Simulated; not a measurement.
Hf+, 71 electrons, occupied as [Xe] 4f14 5d1 6s2 (the NIST ground configuration). Calculated with a radial shooting solver on a logarithmic mesh with Libxc functionals: scalar-relativistic Kohn-Sham, r2SCAN, spin-polarised, spherical densities, finite nucleus; open shells are filled with parallel spins first (spin-orbit coupling, left out, can overturn this in heavy ions); meta-GGA in the generalised Kohn-Sham scheme; Fermi nuclear charge, rms radius 5.347 fm.

Unscreened Slater integrals over Kohn-Sham orbitals (cm^-1). They are taken over the spin-up orbitals. Empty in this configuration: 6p.

F0(5d,5d): 92961
F2(5d,5d): 46835
F4(5d,5d): 30361
F0(5d,6s): 72487
G2(5d,6s): 22756
F0(5d,4f): 122300
F2(5d,4f): 26817
F4(5d,4f): 12543
G1(5d,4f): 11718
G3(5d,4f): 9499.6
G5(5d,4f): 7228.5
F0(5d,5p): 111360
F2(5d,5p): 51095
G1(5d,5p): 58755
G3(5d,5p): 35884
F0(5d,6p): 60795
F2(5d,6p): 22520
G1(5d,6p): 14420
G3(5d,6p): 10758
F0(6s,6s): 63686
F0(6s,4f): 83157
G3(6s,4f): 2724.6
F0(6s,5p): 78835
G1(6s,5p): 6244.9
F0(6s,6p): 55909
G1(6s,6p): 34787
F0(4f,4f): 302630
F2(4f,4f): 143490
F4(4f,4f): 89974
F6(4f,4f): 64717
F0(4f,5p): 180260
F2(4f,5p): 58757
G2(4f,5p): 28528
G4(4f,5p): 22300
F0(4f,6p): 67239
F2(4f,6p): 7231.0
G2(4f,6p): 1891.5
G4(4f,6p): 1696.0
F0(5p,5p): 148300
F2(5p,5p): 79801
F0(5p,6p): 64463
F2(5p,6p): 14431
G0(5p,6p): 2803.2
G2(5p,6p): 3729.4
F0(6p,6p): 50862
F2(6p,6p): 27802

Derived for the open shells (J is the average intra-shell exchange parameter used in DFT+U). 5d: Racah B = F2/49 - 5 F4/441 = 611.6 cm^-1, C = 35 F4/441 = 2410 cm^-1, C/B = 3.94, F4/F2 = 0.648, J = (F2 + F4)/14 = 5514 cm^-1.

Time and hardware: the run behind this took 0.43 s on one thread of Arm Neoverse N1. The host was shared, so the time is rough.
